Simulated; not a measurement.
Results of a calculation; reference values are marked as such.
Q: Species: the mendelevium ion Md2+. Configuration: [Rn] 5f12 7s1 (not the ground configuration). Level of theory: non-relativistic Kohn-Sham, LDA (Slater exchange, Perdew-Wang correlation), spin-unpolarised, spherical densities, point nucleus; relativity is left out, which matters for an element this heavy (a radial shooting solver on a logarithmic mesh with Libxc functionals). Some entries of the table are withheld. Estimate them.

orbital  occ.  eigenvalue (eV)  r(max) (bohr)  <r^2> (bohr^2)
1s          2        -121898.3       0.009943       0.0002992
2s          2        -21560.69        0.05365        0.004561
2p          6        -20931.98        0.04146        0.003339
3s          2        -5611.019         0.1442         0.02709
3p          6        -5295.869         0.1348         0.02459
3d         10        -4705.030            (1)         0.01843
4s          2        -1493.551            (2)          0.1179
4p          6        -1343.064         0.3065          0.1171
4d         10        -1060.560         0.2927          0.1135
4f         14        -664.8335         0.2434          0.1009
5s          2        -340.4766         0.6224          0.4739
5p          6        -278.5936         0.6366          0.5086
5d         10        -168.2551            (3)          0.6074
6s          2         -59.4721          1.331           2.405
6p          6         -42.1500          1.452           3.026
5f         12         -36.7561         0.7700             (4)
7s          1         -15.3472          3.241           14.00

A: 
(1) 3d r(max) (bohr): 0.1046
(2) 4s r(max) (bohr): 0.3107
(3) 5d r(max) (bohr): 0.6702
(4) 5f <r^2> (bohr^2): 1.115

Run time: the calculation behind this took 0.14 s of wall time on one thread (processor not recorded).
